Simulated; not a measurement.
Results of a calculation; reference values are marked as such.
Q: Coulomb parameter of the 3d shell of the iron ion Fe3+ in the model configuration [Ar] 3d3.5 4p1.5, as a second difference U = [E(n + 0.25) + E(n - 0.25) - 2 E(n)] / (0.25)^2 with all orbitals relaxed. "Bare": the charge of the atom changes with n. "Screened": the 4p shell takes up the change at fixed total charge, which measures U(3d,3d) + U(4p,4p) - 2 U(3d,4p). Level of theory: scalar-relativistic Kohn-Sham, PBE, spin-unpolarised, spherical densities, point nucleus (a radial shooting solver on a logarithmic mesh with Libxc functionals). Estimate both.

A: U(bare) = 20.435 eV, U(screened by 4p) = 6.462 eV, against the Slater integral F0(3d,3d) = 27.452 eV with frozen orbitals.

Run times: 5 timed runs behind this took 0.07 to 0.08 s of wall time each (median 0.08 s), on one thread (processor not recorded).
